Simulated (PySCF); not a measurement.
Input for PySCF:
```python
from pyscf import gto, scf, dft

mol = gto.Mole()
mol.atom = '''
    C    -0.585951    0.050918   -0.003303
    F     0.635927   -0.055261    0.003585
    H    -1.369426   -1.158932   -0.001952
    H    -1.019013    1.071576   -0.010181
'''
mol.basis = 'def2-sv(p)'
mol.charge = 1
mol.spin = 0
mol.verbose = 4
mol.build()

mf = dft.RKS(mol)
mf.xc = 'pbe'
mf.kernel()
```

### Question
What does this run give for the number of basis functions, total energy, HOMO-LUMO gap, nuclear repulsion energy, Mulliken (on the basis functions themselves) charges in atom order, HOMO energy?

### Answer

| Quantity | Result |
|---|---|
| number of basis functions | 32 |
| total energy | -138.445401 Ha |
| HOMO-LUMO gap | 4.17 eV |
| nuclear repulsion energy | 33.0586 Eh |
| Mulliken (on the basis functions themselves) charges in atom order | C1 0.20, F2 0.17, H3 0.35, H4 0.29 |
| HOMO energy | -17.13 eV |
